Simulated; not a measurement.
Results at the PBE0-D4/def2-TZVP geometry: HOMO–LUMO gap (ωB97M-V/def2-TZVPP) 12.35 eV; HOMO–LUMO gap (PBE0/def2-TZVPP) 8.56 eV; HOMO energy (B3LYP/def2-TZVPP) -7.66 eV.

Each molecule was computed in one conformer, which needn't be the lowest.

Which molecule gave them?
A. `[CH3][GeH2][CH2]O`
B. `CC(=S)C(C)F`
C. `C[CH](O)[GeH3]`
D. `CC(O)(O)[TeH]`

C. The others give `CC(=S)C(C)F`: 8.78, 4.41, -6.34; `CC(O)(O)[TeH]`: 9.14, 5.19, -5.95; `[CH3][GeH2][CH2]O`: 11.56, 7.78, -7.03.

B3LYP here is the variant with VWN-RPA as its local correlation; programs differ in this.

Wall-clock times of runs on species here: PBE0-D4/def2-TZVP vibrational analysis (3 runs), 1.9 to 3.1 min each. They ran on 4 threads of various Arm Neoverse and Intel Xeon processors. Shared hosts; development build.
